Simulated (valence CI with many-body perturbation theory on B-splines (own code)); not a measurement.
## Energy levels of Fl XI

Calculated by valence CI with perturbative core correlation (CI+MBPT): four valence electrons over a frozen Dirac-Fock core [Rn] 5f14, radial functions for each j: 7 s, 7 p, 8 d, 6 f, 4 g, 1 h, with the one-electron correlation potential Σ1 (screened to all orders), the two-electron term Σ2, the three-electron term Σ3, Breit, model QED; selected single and double excitations, second order for the rest, scaled by the run's own slope (own B-spline code, finite nucleus).

No measured spectrum was set against this ion. As an estimate, terms of the open shell hold to 2 to 4 % of their energy, and close levels can change places. Excitations out of the core, of the other parity, are not computed and may begin above about 42.3 eV (a cautious bound); beyond it only levels of the ground parity were kept, without lifetimes. The start configuration was taken from a lighter ion of the sequence.

Levels 46 to 86 of 86, with energies above the lowest level, (6d3/2^4) J=0. "Leading %" is the weight of the configuration and term that name the level; weights of strongly mixed levels are sums over their largest components and can fall short. In the jj column 3d3/2^4 stands for four electrons in 3d with j = 3/2. Lifetimes count E1, E2, E3, M1 and M2 decay at the calculated energies, and are blank where another channel may lead or the interval is too uncertain; long ones can be off by a factor of two.

```csv
No.,Configuration,Term,J,E (cm⁻¹),Leading %,Lifetime,g,Leading jj
46,6d3 7s,3P,0,235690,93,43.1 μs,,6d3/2^2 6d5/2 7s (91 %)
47,6d3 7s,5P,3,243680,55,39.0 μs,1.469,6d3/2^2 6d5/2 7s (80 %)
48,6d3 7s,3F,2,256090,35,32.0 μs,1.056,6d3/2^2 6d5/2 7s (90 %)
49,6d3 7s,5F,4,262140,48,38.8 μs,1.204,6d3/2 6d5/2^2 7s (87 %)
50,6d3 7s,5F,5,264880,51,43.5 μs,1.220,6d3/2 6d5/2^2 7s (91 %)
51,6d3 7s,3F,3,269990,40,32.0 μs,1.107,6d3/2 6d5/2^2 7s (90 %)
52,6d3 7s,3P,1,272590,45,36.8 μs,1.647,6d3/2 6d5/2^2 7s (94 %)
53,6d3 7s,3D,2,273000,35,33.7 μs,1.314,6d3/2 6d5/2^2 7s (95 %)
54,6d3 7s,3H,6,276970,99,39.7 μs,1.166,6d3/2 6d5/2^2 7s (99 %)
55,6d3 7s,3F,4,277650,46,30.7 μs,1.058,6d3/2 6d5/2^2 7s (98 %)
56,6d3 7s,3F,3,277860,42,32.2 μs,1.240,6d3/2 6d5/2^2 7s (87 %)
57,6d3 7s,3P,1,282480,52,29.3 μs,1.023,6d3/2 6d5/2^2 7s (92 %)
58,6d3 7s,3P,0,285680,95,24.4 μs,,6d3/2 6d5/2^2 7s (92 %)
59,6d3 7s,3D,3,285710,52,32.0 μs,1.230,6d3/2 6d5/2^2 7s (95 %)
60,6d3 7s,1H,5,286150,65,32.6 μs,1.023,6d3/2 6d5/2^2 7s (96 %)
61,6d3 7s,3F,4,287900,76,31.8 μs,1.197,6d3/2 6d5/2^2 7s (96 %)
62,6d3 7s,3P,2,287910,36,26.8 μs,1.193,6d3/2 6d5/2^2 7s (90 %)
63,6d3 7p,3F°,2,292680,39,466 ps,0.691,6d3/2^3 7p1/2 (96 %)
64,6d3 7s,3F,2,293550,33,29.4 μs,1.008,6d3/2 6d5/2^2 7s (92 %)
65,6d3 7s,1F,3,296450,68,29.8 μs,1.033,6d3/2 6d5/2^2 7s (90 %)
66,6d3 7p,3D°,1,302410,42,59.8 ps,0.700,6d3/2^3 7p1/2 (94 %)
67,6d3 7s,3D,1,307640,75,30.4 μs,0.642,6d3/2 6d5/2^2 7s (95 %)
68,6d3 7s,3D,2,308380,39,28.1 μs,1.226,6d3/2 6d5/2^2 7s (80 %)
69,6d3 7s,3G,5,315950,54,30.2 μs,1.213,6d5/2^3 7s (92 %)
70,6d3 7s,3F,4,327890,40,22.6 μs,1.101,6d5/2^3 7s (96 %)
71,6d3 7s,3D,2,334860,32,23.7 μs,1.235,6d5/2^3 7s (80 %)
72,6d3 7p,3D°,2,336020,26,130 ps,1.022,6d3/2^2 6d5/2 7p1/2 (97 %)
73,6d3 7p,5G°,3,336280,52,171 ps,0.971,6d3/2^2 6d5/2 7p1/2 (97 %)
74,6d3 7s,3D,1,337310,39,23.2 μs,0.945,6d5/2^3 7s (92 %)
75,6d3 7p,3D°,1,340590,35,134 ps,1.089,6d3/2^2 6d5/2 7p1/2 (96 %)
76,6d3 7s,3D,3,342790,59,,1.276,6d5/2^3 7s (91 %)
77,6d3 7s,1D,2,350820,48,,1.055,6d5/2^3 7s (89 %)
78,6d2 7s2,3F,2,360840,73,,0.757,6d3/2^2 7s^2 (94 %)
79,6d2 7s2,3P,0,383380,72,,,6d3/2^2 7s^2 (94 %)
80,6d2 7s2,3F,3,406280,97,,1.083,6d3/2 6d5/2 7s^2 (97 %)
81,6d2 7s2,3P,2,417920,48,,1.186,6d3/2 6d5/2 7s^2 (95 %)
82,6d2 7s2,1G,4,420410,61,,1.091,6d3/2 6d5/2 7s^2 (94 %)
83,6d2 7s2,3P,1,421460,97,,1.500,6d3/2 6d5/2 7s^2 (97 %)
84,6d2 7s2,3F,4,461450,62,,1.158,6d5/2^2 7s^2 (94 %)
85,6d2 7s2,3P,2,470010,46,,1.223,6d5/2^2 7s^2 (97 %)
86,6d2 7s2,1S,0,494910,73,,,6d5/2^2 7s^2 (95 %)
```

Cost: the run behind this took 10 min of wall time on one thread of Intel Xeon at 2.3 GHz. The host was shared, so the time is rough.
